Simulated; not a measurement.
Spin polarisation of the 2p3 shell in N. Start: [He] 2s2 2p(up 1.5, down 1.5); electrons of 2p are moved from spin down to spin up, other shells keep equal spins. Method: non-relativistic Kohn-Sham, BLYP, spin-polarised, spherical densities, point nucleus; computed with a radial shooting solver on a logarithmic mesh with Libxc functionals. Estimate the energy gained and the exchange splitting at a moment of 3 Bohr magnetons.

Answer. At moment 3 the spin-polarisation energy is -2.912 eV and the 2p exchange splitting 3.654 eV, that is 1.218 eV per Bohr magneton; E = -I m^2/4 would give I = 1.294 eV.

Timing: of two timed runs behind this, the shorter needed 0.1 s of wall time and the longer 0.12 s, on one thread (processor not recorded).
